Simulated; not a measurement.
One geometry of `CCC(CC(C)C(=O)OC)C(=O)OC`, several levels of theory.

```yaml
crystal:
  periodic: [false, false, false]
  atoms:
    - {symbol: C, position_ang: [-0.814184, -2.049717, 1.052137]}
    - {symbol: C, position_ang: [-1.029755, -1.644070, -0.407636]}
    - {symbol: C, position_ang: [-1.024036, -0.112798, -0.663229]}
    - {symbol: C, position_ang: [0.238271, 0.602977, -0.159805]}
    - {symbol: C, position_ang: [1.566927, 0.049649, -0.722849]}
    - {symbol: C, position_ang: [1.731068, 0.267079, -2.226997]}
    - {symbol: C, position_ang: [2.721509, 0.682047, 0.042815]}
    - {symbol: O, position_ang: [3.512376, 1.496383, -0.393305]}
    - {symbol: O, position_ang: [2.753667, 0.225889, 1.324383]}
    - {symbol: C, position_ang: [3.768143, 0.797367, 2.156720]}
    - {symbol: C, position_ang: [-2.253257, 0.498856, -0.005563]}
    - {symbol: O, position_ang: [-2.281042, 1.063724, 1.072615]}
    - {symbol: O, position_ang: [-3.361393, 0.294415, -0.765071]}
    - {symbol: C, position_ang: [-4.587557, 0.767285, -0.195175]}
    - {symbol: H, position_ang: [-1.562018, -1.580831, 1.723444]}
    - {symbol: H, position_ang: [0.187558, -1.750759, 1.422100]}
    - {symbol: H, position_ang: [-0.896313, -3.148639, 1.169697]}
    - {symbol: H, position_ang: [-0.249537, -2.107821, -1.048835]}
    - {symbol: H, position_ang: [-1.996386, -2.044936, -0.778199]}
    - {symbol: H, position_ang: [-1.146334, 0.036350, -1.756365]}
    - {symbol: H, position_ang: [0.166665, 1.682802, -0.411009]}
    - {symbol: H, position_ang: [0.252736, 0.552855, 0.946332]}
    - {symbol: H, position_ang: [1.612807, -1.036317, -0.490157]}
    - {symbol: H, position_ang: [2.691429, -0.147818, -2.590040]}
    - {symbol: H, position_ang: [1.729813, 1.349359, -2.465753]}
    - {symbol: H, position_ang: [0.912335, -0.218037, -2.794083]}
    - {symbol: H, position_ang: [3.693500, 0.281059, 3.130183]}
    - {symbol: H, position_ang: [4.773965, 0.649983, 1.714089]}
    - {symbol: H, position_ang: [3.605750, 1.886879, 2.287210]}
    - {symbol: H, position_ang: [-5.376996, 0.547371, -0.935909]}
    - {symbol: H, position_ang: [-4.536498, 1.856654, 0.004720]}
    - {symbol: H, position_ang: [-4.803196, 0.252761, 0.763537]}
basis:
  gaussian: {orbitals: def2-SVP, initial_orbitals: start.molden}
hamiltonian: {xc: pbe0, dispersion: d4}
scf: {omitted_lower_state_checks: [starts]}
output: {orbitals: {seedname: orbitals}}
```

The file start.molden holds the orbitals of an earlier run on this structure, at another level or in another basis.

```sh
$ dft run in.yaml --threads 6 --pin off --events-out ev --progress --plain --max-ram 7833MiB
```

Output, abridged:

```
Functional definition: PBE0
3196 factors; their error is unknown
mean field evaluation 1: about -18817.2948 eV, gradient 1.2e1 eV
mean field evaluation 2: about -18817.6398 eV, gradient 2.4e-1 eV
mean field evaluation 4: about -18817.6141 eV, gradient 6.2e-4 eV
mean field -18817.61408043 eV, -691.5345624188 hartree, gradient 7.0e-6 eV, S^2 0.000000; 0 other end points of the search recorded, 0 dependent functions left out
reference -18817.61412568 eV, -691.5345640816 hartree; 55, 55 occupied and 231, 231 virtual orbitals, 3196 factors
Total energy: -18818.34177555 eV, -691.5613047213 hartree
Checks for a lower state left out: starts
```

Hardware: 6 threads of Intel Xeon on a shared host. Wall time 23 s, peak host memory 1.8 GiB.

First input, but with `hamiltonian: {xc: pbe, dispersion: d4}` (abridged; 14 s):

```
Functional definition: PBE
mean field -18816.08069027 eV, -691.4782113700 hartree, gradient 1.7e-5 eV, S^2 0.000000
Total energy: -18816.92771419 eV, -691.5093389250 hartree
Checks for a lower state left out: starts
```

First input, but with `gaussian: {orbitals: STO-3G}`, `hamiltonian: {xc: hf}` (abridged; 3.6 s):

```
Functional definition: HF
mean field -18502.13606084 eV, -679.9409590375 hartree, gradient 1.3e-5 eV, S^2 0.000000
Total energy: -18502.13606084 eV, -679.9409590375 hartree
Checks for a lower state left out: starts
```

Geometry: PBE-D4/def2-SVP.
